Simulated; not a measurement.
Consider the formal exchange of groups at the Si–F bond: `F[SiH2][SiH](Cl)Cl` + CH₄ → `C[SiH2][SiH](Cl)Cl` + H–F.

Calculated with an electronic-structure code (gas phase, PBE0-D4/def2-TZVP geometries, no zero-point term in ΔE). CCSD(T)/CBS adds triple-zeta CCSD(T) − MP2 to the extrapolated MP2 energy (def2 sets, frozen cores). This one scheme is used for every species. Functionals use def2-TZVPP. One conformer a species, not always the lowest.

```csv
species,revPBE energy (Eh)
`F[SiH2][SiH](Cl)Cl`,-1600.95502
CH₄,-40.51893
`C[SiH2][SiH](Cl)Cl`,-1540.97106
H–F,-100.45745
```

**Question.** Work out ΔE.

**Answer.** ΔE = (-1540.97106) + (-100.45745) − (-1600.95502) − (-40.51893) = 0.04544 Eh = +1.24 eV. CCSD(T)/CBS gives +1.23 eV.

Largest T1 diagnostic among the species: 0.011.

Leaving LDA and LC-ωPBE aside and taking each functional with its dispersion term where it has one, the values, not all of them listed here, spread over 0.23 eV, from revPBE-D4 to BHLYP-D4. LDA lies −0.08 eV from PBE without D4. At CCSD(T), def2-SVP lies −0.03 eV from the extrapolated value and def2-TZVPP +0.00 eV. The D4 term adds −0.09 eV with B3LYP and −0.05 eV with PBE0; it sums over pairs of atoms, weighted by their polarisabilities, and B3LYP, whose exchange is more repulsive, gets the larger term.

B3LYP here is the variant with VWN-RPA as its local correlation; programs differ in this.

Wall times of runs on species here (2 to 11 atoms): revPBE-D4/def2-TZVPP single point (4 runs), 0.15 to 1.6 s each; PBE0-D4/def2-TZVP vibrational analysis (4 runs), 1.2 s to 1.8 min each. They ran on 2 to 4 threads of Intel Xeon at 2.6 GHz (where recorded). Some hosts were shared, and the program was a development build.
